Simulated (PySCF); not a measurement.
These compounds are isomers of formula C4H11BO2.

A. SMILES CC(C)(C)B(O)O
B. `InChI=1S/C4H11BO2/c1-4(2)7-5(3)6/h4,6H,1-3H3`
C. `COBOC(C)C`

Spectrum 1. ¹H NMR (300 MHz, computed): δ 3.84 (br s, 2H), 0.94 (s, 9H). ¹³C{¹H} NMR (computed): δ 27.9 (CH3), 17.6 (C).

Spectrum 2. ¹H NMR (300 MHz, computed): δ 4.09 (br, 1H), 3.96 (sept, J = 7.3 Hz, 1H), 3.72 (s, 3H), 1.36 (d, J = 7.3 Hz, 6H). ¹³C{¹H} NMR (computed): δ 70.2 (CH), 55.8 (CH3), 23.9 (CH3).

Spectrum 3. ¹H NMR (300 MHz, computed): δ 4.43 (sept, J = 6.9 Hz, 1H), 3.44 (br s, 1H), 1.19 (d, J = 6.9 Hz, 6H), 0.15 (s, 3H). ¹³C{¹H} NMR (computed): δ 65.3 (CH), 25.4 (CH3), -1.1 (CH3).

Computational details: J: B3LYP/pcJ-1 (spin–dipole term left out of most H,H and C,H couplings), structure optimised with PBE0-D3(BJ)/def2-SVP, NMR shieldings at PBE0/pcSseg-1/GIAO, in PySCF 2.14.0 with density-fitted response routines (no solvent model, a single conformation, rapidly exchanging positions averaged, no relativistic terms).

δ = σ(ref) − σ, references computed at the same level: ¹H (σ = 31.27 ppm), ¹³C (σ = 184.41 ppm) vs TMS. Multiplet labels drop J under 1 Hz and among equivalent protons, and merge close values. Unscaled 3J(H,H) run several per cent high. Couplings to H on boron are left out. Carbons bonded to boron are broad in practice. Shifts are as computed. Against solution values, carbons near 30 ppm lie about +2 ppm off and those near 130 ppm about +5 ppm. Of 1309 compounds with measured shifts, 239 miss one by over three times the rms of a fit or turn the order of signals round; such compounds aren't used in these exercises. OH and NH positions are gas-phase values without hydrogen bonding to other molecules.

Question: Which spectrum belongs to which compound?

Answer: 1–A, 2–C, 3–B.

- Spectrum 1 (A): 2 ¹³C signals; δC 27.9 is a methyl carbon; δH 3.84 is the hydrogen on an oxygen bonded to B.
- Spectrum 2 (C): 3 ¹³C signals; δC 70.2 is an sp3 CH bonded to O; δC 55.8 is a methyl carbon bonded to O.
- Spectrum 3 (B): 3 ¹³C signals; δC 65.3 is an sp3 CH bonded to O; δC 25.4 is a methyl carbon.

Wall times with 18 atoms in the input: PBE0/pcSseg-1 NMR shielding (3 runs), 29 to 39 s each; B3LYP/pcJ-1 indirect spin-spin coupling (3 runs), 98 s to 2.5 min each. They ran on one thread of various Arm Neoverse processors. This isn't a like-for-like benchmark. The hosts were shared with other jobs, which can slow a run.
